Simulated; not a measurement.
`C#C[CH2][GaH][CH3]` and `C#CCCS` differ in one atom or group.

PBE0-D4/def2-TZVP geometries, multiplicity 1. Each molecule was computed in one conformer, which needn't be the lowest.

Scalar relativity is left out up to krypton.

```
                                        property  `C#C[CH2][GaH][CH3]`
           HOMO–LUMO gap (B3LYP/def2-TZVPP) / eV                  5.12
  zero-point energy (PBE0-D4/def2-TZVP) / kJ/mol                 230.3
               HOMO energy (PBE/def2-TZVPP) / eV                 -5.72
              LUMO energy (PBE0/def2-TZVPP) / eV                 -1.21
size of the dipole moment (B3LYP/def2-TZVPP) / D                  0.79
           LUMO energy (ωB97M-V/def2-TZVPP) / eV                  0.45
```

**Question.** Give the same properties after the change, and the shifts. (Best estimate.)

**Answer.** Computed: 
| property | `C#CCCS` | shift |
| --- | --- | --- |
| HOMO–LUMO gap (B3LYP/def2-TZVPP) / eV | 6.79 | 1.67 |
| zero-point energy (PBE0-D4/def2-TZVP) / kJ/mol | 223.0 | -7.3 |
| HOMO energy (PBE/def2-TZVPP) / eV | -5.60 | 0.12 |
| LUMO energy (PBE0/def2-TZVPP) / eV | 0.45 | 1.66 |
| size of the dipole moment (B3LYP/def2-TZVPP) / D | 1.43 | 0.64 |
| LUMO energy (ωB97M-V/def2-TZVPP) / eV | 2.22 | 1.77 |

The zero-point energy changes by -7.3 kJ/mol with -3 modes. Dipoles are sizes alone; their direction can turn.

Positive LUMOs are unbound, so they and the gaps depend on the basis.

B3LYP here is the variant with VWN-RPA as its local correlation; programs differ in this.

Wall times of runs on species here (11 to 12 atoms): PBE0-D4/def2-TZVPP single point (2 runs), 2.5 to 3.5 s each; B97M-V/def2-TZVPP single point (2 runs), 8.5 to 12 s each; wB97M-V/def2-TZVPP single point (2 runs), 10 to 14 s each; PBE0-D4/def2-TZVP relaxation (2 runs), 28 to 78 s each; PBE0-D4/def2-TZVP vibrational analysis (2 runs), 2.4 to 3.1 min each. They ran on 4 threads of Arm Neoverse V2 (where recorded). Some hosts were shared with other jobs. The program was a development build.
